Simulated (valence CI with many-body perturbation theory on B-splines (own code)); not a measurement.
The numbers below are computed, except where a source is named.
# Energy levels of Ds105+

Method: relativistic CI+MBPT: three valence electrons over a frozen Dirac-Fock core [He], a basis of 11 s, 11 p, 10 d, 8 f, 5 g, 2 h functions for each j, with the one-electron correlation potential Σ1 (screened to all orders), the two-electron term Σ2, the three-electron term Σ3, Breit, model QED; selected single and double excitations, second order for the rest, scaled by the run's own slope (own B-spline code, finite nucleus).

No measured spectrum was set against this ion. As an estimate, large intervals hold to a few tenths of a per cent, small ones and those within an open d or f shell to about a per cent.

Levels 91 to 135 of 205, with energies above the lowest level, (2s^2 2p1/2) J=1/2. "Leading %" is the weight of the configuration and term that name the level; weights of strongly mixed levels are sums over their largest components and can fall short. In the jj column 3d3/2^4 stands for four electrons in 3d with j = 3/2.

```csv
No.,Configuration,Term,J,E (Ry),Leading %,g,Leading jj
91,2s 2p 4f,4F,7/2,3034.6,26,1.134,2s 2p1/2 4f7/2 (100 %)
92,2s 2p 4f,2G,9/2,3037.4,44,1.142,2s 2p1/2 4f7/2 (100 %)
93,2s 2p 4f,2F,7/2,3037.5,31,1.119,2s 2p1/2 4f7/2 (100 %)
94,2s 2p 4f,2D,5/2,3037.6,42,1.101,2s 2p1/2 4f7/2 (100 %)
95,2p2 4p,2P°,3/2,3043.5,37,1.313,2p1/2^2 4p3/2 (98 %)
96,2p2 4d,2D,3/2,3045.3,44,0.778,2p1/2^2 4d3/2 (98 %)
97,2p2 4d,2D,5/2,3065.6,38,1.181,2p1/2^2 4d5/2 (98 %)
98,2p2 4f,2F°,5/2,3066.2,43,0.837,2p1/2^2 4f5/2 (98 %)
99,2p2 4f,2F°,7/2,3075.4,39,1.124,2p1/2^2 4f7/2 (98 %)
100,2s 2p 3p,4D,7/2,3180.7,100,1.358,2s 2p3/2 3p3/2 (100 %)
101,2s 2p 3p,2P,3/2,3182.4,55,1.423,2s 2p3/2 3p3/2 (100 %)
102,2s 2p 3p,4P,5/2,3184.7,54,1.349,2s 2p3/2 3p3/2 (100 %)
103,2s 2p 3p,2S,1/2,3185.6,47,1.267,2s 2p3/2 3p3/2 (100 %)
104,2s 2p 3d,4D°,5/2,3189.3,43,1.169,2s 2p3/2 3d3/2 (100 %)
105,2s 2p 3d,2F°,7/2,3189.9,50,1.135,2s 2p3/2 3d3/2 (100 %)
106,2s 2p 3d,4D°,3/2,3190.3,43,1.260,2s 2p3/2 3d3/2 (100 %)
107,2s 2p 3d,4P°,1/2,3191.4,80,2.011,2s 2p3/2 3d3/2 (100 %)
108,2s 2p 3p,2D,5/2,3193.9,70,1.227,2s 2p3/2 3p3/2 (100 %)
109,2s 2p 3p,2P,3/2,3196.4,56,1.200,2s 2p3/2 3p3/2 (100 %)
110,2s 2p 3p,2S,1/2,3196.9,57,1.690,2s 2p3/2 3p3/2 (97 %)
111,2s 2p 3d,2D°,3/2,3201.5,61,0.866,2s 2p3/2 3d3/2 (99 %)
112,2s 2p 3d,2F°,5/2,3201.8,67,0.893,2s 2p3/2 3d3/2 (100 %)
113,2s2 5s,2S,1/2,3201.9,95,1.976,2s^2 5s (95 %)
114,2s 2p 3d,2P°,1/2,3202.7,44,0.614,2s 2p3/2 3d3/2 (66 %)
115,2s2 5p,2P°,1/2,3204.2,65,0.625,2s^2 5p1/2 (65 %)
116,2p2 3p,4D°,5/2,3215.9,50,1.377,2p1/2 2p3/2 3p3/2 (100 %)
117,2p2 3p,2P°,1/2,3216.2,38,1.530,2p1/2 2p3/2 3p3/2 (100 %)
118,2p2 3p,2F°,7/2,3216.3,66,1.167,2p1/2 2p3/2 3p3/2 (100 %)
119,2p2 3p,2D°,3/2,3216.4,51,1.034,2p1/2 2p3/2 3p3/2 (99 %)
120,2p2 3p,4S°,3/2,3220.1,36,1.413,2p1/2 2p3/2 3p3/2 (100 %)
121,2p2 3p,2D°,5/2,3220.3,68,1.124,2p1/2 2p3/2 3p3/2 (100 %)
122,2p2 3d,4F,5/2,3222.7,46,0.905,2p1/2 2p3/2 3d3/2 (100 %)
123,2p2 3d,4F,3/2,3223.1,43,0.905,2p1/2 2p3/2 3d3/2 (100 %)
124,2p2 3p,2P°,1/2,3223.2,35,1.279,2s 2p1/2 5s (60 %)
125,2p2 3d,2G,7/2,3223.6,59,0.942,2p1/2 2p3/2 3d3/2 (100 %)
126,2s 2p 5s,4P°,1/2,3224.0,44,1.462,2p1/2 2p3/2 3p3/2 (50 %)
127,2p2 3d,4D,1/2,3224.1,62,0.365,2p1/2 2p3/2 3d3/2 (84 %)
128,2p2 3d,2D,5/2,3225.2,39,1.080,2p1/2 2p3/2 3d3/2 (100 %)
129,2s 2p 5p,4D,1/2,3225.5,54,0.432,2s 2p1/2 5p1/2 (84 %)
130,2p2 3d,2D,3/2,3225.5,47,1.043,2p1/2 2p3/2 3d3/2 (98 %)
131,2s 2p 5s,4P°,3/2,3226.3,56,1.464,2s 2p1/2 5s (100 %)
132,2p2 3d,2P,1/2,3227.0,37,1.365,2p1/2 2p3/2 3d3/2 (93 %)
133,2s 2p 5s,2P°,1/2,3227.2,80,0.713,2s 2p1/2 5s (90 %)
134,2s 2p 5p,4D,3/2,3228.1,36,1.016,2s 2p1/2 5p1/2 (97 %)
135,2s 2p 5p,4P,1/2,3229.0,36,1.581,2s 2p1/2 5p1/2 (93 %)
```

Timing: the calculation behind this took 1.8 min of wall time on one thread of Arm Neoverse V1. The host was shared with other jobs.
